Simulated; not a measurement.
Q: Calculated with a radial shooting solver on a logarithmic mesh with Libxc functionals: Dirac Kohn-Sham, PBEsol, spin-unpolarised, spherical densities, point nucleus; open shells fill j = l - 1/2 first. Each species is in its NIST ground configuration. Rank Sg+, Bh+, Db+, Rf+, Hs+ by Delta-SCF ionisation energy (eV), largest first.

A: Hs+ 19.589, Bh+ 18.632, Sg+ 17.783, Db+ 16.884, Rf+ 14.427.

Cost: 10 timed runs behind this took 0.24 to 0.42 s of wall time each (median 0.29 s), on one thread (processor not recorded).
